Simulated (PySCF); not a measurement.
Frontier orbitals and the lowest excitations

Mo(C2H4)(CO)5, C₇H₄MoO₅ (singlet state).
Geometry (PBE0-D3(BJ)/def2-SVP, Å), atoms numbered from 1 in this order:
```xyz
17
C7H4MoO5 angstrom
Mo     0.002    0.001   -0.519
C     -0.002   -0.693    1.800
C     -0.014    0.687    1.803
H     -0.925   -1.258    1.956
H      0.929   -1.241    1.968
H      0.908    1.248    1.973
H     -0.946    1.235    1.962
C     -0.010    0.005   -2.517
O     -0.023    0.007   -3.663
C      2.045    0.004   -0.493
O      3.189    0.005   -0.491
C     -2.041   -0.004   -0.493
O     -3.185   -0.006   -0.491
C      0.004    2.045   -0.633
O      0.008    3.184   -0.726
C      0.011   -2.040   -0.639
O      0.019   -3.179   -0.736
```

Computed, not measured: PySCF, TDDFT CAM-B3LYP/def2-SVPD, vertical, gas phase, core orbitals frozen in the response, def2 core potentials past Kr. Spin–orbit coupling is left out.

Frontier orbitals with the atoms that hold most of them (Löwdin shares over 4%, at most four atoms; ? is withheld):

| orbital | ε (eV) | atoms |
| --- | --- | --- |
| LUMO+2 | -0.39 | C14 24%, C16 24%, O15 17%, O17 17% |
| LUMO+1 | -0.62 | C10 13%, C12 13%, C8 11%, O11 9% |
| LUMO | -0.66 | C10 18%, C12 18%, O11 13%, O13 13% |
| HOMO | -7.80 | ? |
| HOMO-1 | -8.07 | ? |
| HOMO-2 | -8.17 | Mo1 50%, C3 6%, C2 6%, C16 6% |
| HOMO-3 | -10.68 | C2 34%, C3 34%, Mo1 10% |

(1) Which atoms hold the HOMO-1, and with what shares?

(2) Which atoms hold the HOMO, and with what shares?

(3) How does S1 compare with the orbital gap of 7.14 eV?

(4) Give energy, strength and leading configuration of S1 and S3, and follow the Löwdin shares of the leading atoms from the occupied to the empty orbital.

## Answers

(1) Mo1 (bonded to 7 C) 52%; C14 (bonded to Mo and O) 6%; C12 (bonded to Mo and O) 6%; C16 (bonded to Mo and O) 6%. By element: molybdenum 52%, carbon 19% or more.

(2) Mo1 (bonded to 7 C) 55%; C8 (bonded to Mo and O) 9%; O9 (bonded to C) 8%; C10 (bonded to Mo and O) 7%. By element: molybdenum 55%, carbon 15% or more, oxygen 8% or more.

(3) S1 is at 3.56 eV (f = 0.0000), 3.58 eV below the gap, made of HOMO→LUMO+1 (95%). Its leading pair isn't HOMO and LUMO; the energies of that pair differ by 7.18 eV. 

(4) 
- S1 (3.56 eV, f 0.0000), HOMO→LUMO+1 (95%): Mo1 55% → at most 9%, C8 9% → 11%, C10 7% → 13%, C12 at most 7% → 13%; the Löwdin share of molybdenum is 55% in HOMO and at most 9% in LUMO+1
- S3 (3.86 eV, f 0.0000), HOMO-1→LUMO (94%): Mo1 52% → at most 13%, C14 6% → at most 13%, C10 at most 7% → 18%, C12 6% → 18%; the Löwdin share of molybdenum is 52% in HOMO-1 and at most 13% in LUMO

Orbitals of the list HOMO-3 to LUMO+2 that lie within 0.01 eV of each other are written together with a slash and their weights summed (≥ marks a lower bound); for degenerate orbitals outside that list single weights are arbitrary.

On AMD EPYC, one thread, no GPU, on a shared host, this took 7.0 min (with the writing of density and orbital grids) and 2.0 GiB of memory at its peak.
